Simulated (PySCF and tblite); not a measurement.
The numbers below are computed, except where a source is named.
3 regioisomers of C₉H₁₂:

```json
{"isomer": "A", "SMILES": "[CH3:1][CH2:2][c:3]1[cH:4][cH:5][c:6]([CH3:7])[cH:8][cH:9]1"}
{"isomer": "B", "SMILES": "[CH3:1][CH2:2][c:3]1[cH:4][cH:5][cH:6][cH:7][c:8]1[CH3:9]"}
{"isomer": "C", "SMILES": "[CH3:1][CH2:2][c:3]1[cH:4][cH:5][cH:6][c:7]([CH3:8])[cH:9]1"}
```

Each isomer is a Boltzmann average at 298.15 K over at most 6 conformers: GFN2-xTB geometries, energies PBE0/6-31G* (D3(BJ) added where defined), GFN2-xTB thermal terms. Programs: PySCF with density fitting and tblite.

Question: Rank the isomers by free energy at 298.15 K.

Answer: 
```csv
isomer,ΔG (kcal/mol),"ΔE, lowest conformer",conformers,largest weight %,rms dipole (D)
C,0.0,0.0,1,100,0.31
A,0.6,0.1,1,100,0.12
B,1.2,0.4,2,81,0.55
```

At least one structure keeps an imaginary mode at the tight-binding level. The search found a single conformer for at least one isomer; other rotamers may be missing.

Time and hardware: the run behind this (21 atoms in its input) took 2.5 min of wall time on one thread of Arm Neoverse V1, with a peak memory of 0.83 GiB. The host was shared with other jobs, which can slow a run.
